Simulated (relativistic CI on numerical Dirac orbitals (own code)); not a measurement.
# Sensitivity of the levels of Cn79+ to α and to the nuclear radius

Calculated at this level of theory: Dirac-Coulomb-Breit CI, KLI orbitals optimised for each configuration, derivatives by finite differences, unscaled Slater integrals, QED left out (own radial code, finite nucleus).

CI space (outside the closed core [Ar] 3d10): 4s²4p³, 4s²4p²4d, 4s4p⁴, 4s²4p4d², 4s²4p²4f, 4p⁵, 4s4p³4d, 4s²4p4f². Levels of other configurations are missing.

With x = (α/α₀)² − 1 an excitation energy changes as ω = ω₀ + qx; K = 2q/ω₀ is the relative enhancement. Terms are leading LS components, so labels can repeat. The field-shift factor is F = δν/δ⟨r²⟩ for the transition from the lowest level.

Lowest level 4s²4p³ ²P°3/2.

```tsv
Level	ω₀ (cm⁻¹)	q (cm⁻¹)	K	F (GHz/fm²)
4s²4p²4d ²D3/2	2437903	222900	0.183	558
4s²4p²4d ²D5/2	3925023	1.689e+06	0.861	928
4s²4p²4f ²F°5/2	6486763	1.71e+06	0.527	1340
4s²4p²4f ²F°7/2	6962740	2.117e+06	0.608	1580
4s²4p³ ⁴S°3/2	7570258	1.339e+07	3.54	-26300
4s²4p³ ²D°5/2	7642389	1.334e+07	3.49	-26300
4s²4p³ ²P°1/2	7744286	1.338e+07	3.46	-26300
4s4p⁴ ⁴P5/2	9357143	1.372e+07	2.93	-113000
4s4p⁴ ²S1/2	9590887	1.371e+07	2.86	-110000
4s4p⁴ ²P3/2	9598652	1.367e+07	2.85	-104000
4s²4p²4d ⁴F5/2	9992399	1.36e+07	2.72	-25900
4s²4p²4d ⁴D1/2	10009274	1.361e+07	2.72	-26100
4s²4p²4d ⁴F3/2	10011490	1.361e+07	2.72	-27400
4s²4p²4d ²G7/2	10072387	1.358e+07	2.7	-25600
4s²4p²4d ²D5/2	10304509	1.359e+07	2.64	-26700
4s²4p²4d ²D3/2	10350171	1.357e+07	2.62	-34300
4s²4p²4d ²P1/2	10357467	1.359e+07	2.62	-29900
4s²4p²4d ⁴D7/2	11353468	1.506e+07	2.65	-25300
4s²4p²4d ²G9/2	11440273	1.503e+07	2.63	-25200
4s²4p²4d ²P3/2	11471212	1.507e+07	2.63	-25700
4s²4p²4d ²F5/2	11499093	1.507e+07	2.62	-25400
4s²4p²4d ⁴P5/2	11633323	1.505e+07	2.59	-26200
4s²4p²4d ²F7/2	11662956	1.506e+07	2.58	-25200
```

At this charge energies of transitions that change n are usually good to better than 1 %, and those within a shell (Δn = 0) to a few per cent.
